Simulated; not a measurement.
`B[SiH2][SiH2]Cl` + `[SiH3]O[SiH2][SiH3]` → `B[SiH]([SiH3])O[SiH3]` + `[SiH3][SiH2]Cl`  (formal exchange of groups at a B–Si bond)

Gas-phase electronic energies from the program, PBE0-D4/def2-TZVP geometries. CCSD(T)/CBS adds triple-zeta CCSD(T) − MP2 to the extrapolated MP2 energy (def2 sets, frozen cores). Functionals use def2-TZVPP. B3LYP here is the variant with VWN-RPA as its local correlation; programs differ in this. One conformer a species, not always the lowest. Close contacts that the SMILES don't draw, and that count in the energies: Cl···B 2.28 Å in `B[SiH2][SiH2]Cl`.

`B[SiH2][SiH2]Cl`:

Cartesian coordinates in Å:
```
B 1.320 0.730 0.442
Si 0.495 -1.096 0.119
Si -1.476 0.008 -0.428
Cl -0.397 1.855 -0.549
H 2.212 1.122 -0.249
H 1.208 1.189 1.541
H 0.330 -2.016 1.277
H 0.975 -1.880 -1.052
H -2.170 -0.135 -1.733
H -2.495 0.223 0.631
```

`[SiH3]O[SiH2][SiH3]`:

```xyz
12

Si    1.294   -0.575   -1.660
O     0.484    0.716   -1.069
Si   -0.479    1.276    0.135
Si   -1.011   -0.410    1.679
H     1.069   -1.757   -0.784
H     0.807   -0.876   -3.029
H     2.745   -0.267   -1.706
H    -1.725    1.821   -0.467
H     0.222    2.390    0.828
H     0.216   -0.953    2.321
H    -1.735   -1.530    1.017
H    -1.888    0.166    2.735
```

`B[SiH]([SiH3])O[SiH3]`:

```xyz
14

B     0.770    2.102    1.246
Si   -0.224    0.821    0.098
Si   -1.008   -0.863    1.558
O     0.674    0.166   -1.117
Si    0.667   -0.978   -2.286
H     1.957    2.235    1.217
H     0.155    2.718    2.068
H    -1.443    1.462   -0.484
H    -1.963   -0.267    2.531
H     0.109   -1.494    2.312
H    -1.708   -1.925    0.785
H     1.966   -0.919   -2.998
H     0.489   -2.326   -1.682
H    -0.441   -0.732   -3.246
```

`[SiH3][SiH2]Cl`:

Z-matrix (Å, degrees):
```
Si
Si 1 2.338
H 1 1.486 2 109.6
H 1 1.488 2 109.6 3 119.9
H 1 1.486 2 109.6 3 -120.2
Cl 2 2.065 1 108.7 3 60.2
H 2 1.485 1 111.8 3 -58.6
H 2 1.485 1 111.9 3 179.0
```

Task: Is it downhill or uphill in electronic energy at CCSD(T)/CBS, and by how much? (Estimate.)

Result: the program gave: Downhill: ΔE = -4.0 kJ/mol.

Task: What do these levels give: PBE0-D4, ωB97M-V, PBE, B3LYP, CCSD/def2-TZVPP, CCSD/CBS(def2)? (Best estimate.)

Result: The calculation gave: PBE0-D4 3.1, ωB97M-V 1.0, PBE 4.1, B3LYP -13.5, CCSD/def2-TZVPP -10.6, CCSD/CBS(def2) -10.4 kJ/mol.

Largest T1 diagnostic among the species: 0.013.

In def2-TZVPP, CCSD(T) changes the Hartree–Fock value by +36.7 kJ/mol (the triples alone add +6.4 kJ/mol) and MP2 changes it by +42.4 kJ/mol. From PBE to PBE0 (25 % exact exchange), in def2-TZVPP and without D4, ΔE moves by −3.3 kJ/mol. The D4 term adds +5.3 kJ/mol with B3LYP and +2.3 kJ/mol with PBE0; it sums over pairs of atoms, weighted by their polarisabilities, and B3LYP, whose exchange is more repulsive, gets the larger term.

Wall times of runs on species here (8 to 14 atoms): PBE0-D4/def2-TZVPP single point (4 runs), 2.5 to 5.5 s each; B97M-V/def2-TZVPP single point (3 runs), 5.5 to 18 s each; wB97M-V/def2-TZVPP single point (4 runs), 9 to 21 s each; PBE0-D4/def2-TZVP relaxation (4 runs), 17 s to 3.1 min each; PBE0-D4/def2-TZVP vibrational analysis (3 runs), 69 s to 3.5 min each; CCSD(T)/def2-TZVPP single point (4 runs), 23 s to 11 min each. They ran on 2 to 4 threads of Arm Neoverse V1 or Intel Xeon Platinum 8375C (where recorded). Some hosts were shared, and the program was a development build.
